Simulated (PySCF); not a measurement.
# Broadened absorption spectrum of NiCpH(PH3)

Species: NiCpH(PH3), C5H9NiP (singlet state).
Bonds: Ni1–C2, Ni1–C3, Ni1–C4, Ni1–C5, Ni1–C6, Ni1–P13, C2–C3, C2–C6, C3–C4, C4–C5, C5–C6. Hydrogens: H12 on Ni1; H7 on C2; H8 on C3; H9 on C4; H10 on C5; H11 on C6; H14, H15, H16 on P13.

Level of theory: TDDFT CAM-B3LYP/def2-SVPD, vertical, gas phase, core orbitals frozen in the response in PySCF. Geometry: PBE0-D3(BJ)/def2-SVP; no solvent, vibrations or thermal averaging.

Computed states:

```json
{"state": "S1", "E (eV)": "2.32", "f": "0.0000"}
{"state": "S2", "E (eV)": "3.00", "f": "0.0038"}
{"state": "S3", "E (eV)": "3.30", "f": "0.0000"}
{"state": "S4", "E (eV)": "3.76", "f": "0.0059"}
{"state": "S5", "E (eV)": "5.05", "f": "0.0064"}
{"state": "S6", "E (eV)": "5.16", "f": "0.0010"}
{"state": "S7", "E (eV)": "5.26", "f": "0.0000"}
{"state": "S8", "E (eV)": "5.52", "f": "0.413"}
{"state": "S9", "E (eV)": "5.68", "f": "0.0056"}
{"state": "S10", "E (eV)": "5.94", "f": "0.017"}
{"state": "S11", "E (eV)": "5.98", "f": "0.053"}
{"state": "S12", "E (eV)": "6.11", "f": "0.0076"}
{"state": "S13", "E (eV)": "6.14", "f": "0.042"}
{"state": "S14", "E (eV)": "6.15", "f": "0.028"}
{"state": "S15", "E (eV)": "6.28", "f": "0.0090"}
```

Broadening: Gaussians 0.5 eV wide at half height, area fixed by f = 4.319×10⁻⁹ ∫ε dν̃. The width is an assumption, not a result. The curve ends short of the highest state used, and states not computed would add to its high-energy end.

Question: Give the broadened spectrum and its maxima.

Answer: 
(E (eV), ε (L mol⁻¹ cm⁻¹)): (1.57, 0), (1.65, 0), (1.72, 0), (1.79, 0), (1.87, 0), (1.94, 0), (2.02, 0), (2.09, 0), (2.17, 1), (2.24, 1), (2.32, 2), (2.39, 4), (2.47, 9), (2.54, 20), (2.62, 41), (2.69, 71), (2.76, 108), (2.84, 155), (2.91, 188), (2.99, 207), (3.06, 200), (3.14, 171), (3.21, 139), (3.29, 110), (3.36, 104), (3.44, 128), (3.51, 173), (3.59, 238), (3.66, 289), (3.74, 319), (3.81, 311), (3.88, 272), (3.96, 204), (4.03, 142), (4.11, 82), (4.18, 45), (4.26, 20), (4.33, 10), (4.41, 7), (4.48, 11), (4.56, 26), (4.63, 55), (4.71, 118), (4.78, 218), (4.85, 398), (4.93, 804), (5.00, 1509), (5.08, 3040), (5.15, 5321), (5.23, 9187), (5.30, 13430), (5.38, 18351), (5.45, 21617), (5.53, 23039), (5.60, 21995), (5.68, 18878)

Maxima: 413 nm (3.00 eV), ε about 210, made up of S2 (100%); 330 nm (3.76 eV), ε about 320, made up of S4 (100%); 224 nm (5.53 eV), ε about 23000, made up of S8 (97%) (ε in L mol⁻¹ cm⁻¹; maxima over ε = 5, shares over 10%).

Question: On this curve, what absorbance would a 10⁻⁵ mol/L sample give at 308 nm over a 1 cm path?

Answer: 308 nm is 4.025 eV, where ε is about 150 L mol⁻¹ cm⁻¹, so A = ε c l ≈ 0.0015 (Beer–Lambert, with the gas-phase spectrum and the assumed width).

Question: What would ε be at 5.53 eV, the highest of these maxima, with half the width (0.25 eV)?

Answer: About 44600 L mol⁻¹ cm⁻¹ against 23000, a factor of about 1.9; a lone state at its own centre would give exactly 2.

Question: Does any computed singlet lie in the visible range?

Answer: 2 computed singlets (S1 to S2) lie in the visible range (380 to 750 nm), the largest f among them at 413 nm, f = 0.0038; light of that wavelength is violet, and its complementary colour is yellow-green; a Tamm–Dancoff triplet lies at 733 nm, without intensity as long as spin–orbit coupling is left out.

The vertical ionisation energy (ΔSCF) is 7.12 eV, 0.84 eV above S15.

On AMD EPYC 9B45, one thread, shared host with 48 logical CPUs at a one-minute load of 8.8, this took 2.3 min of wall time (grids of density and orbitals included) and 1.4 GiB of memory at its peak.
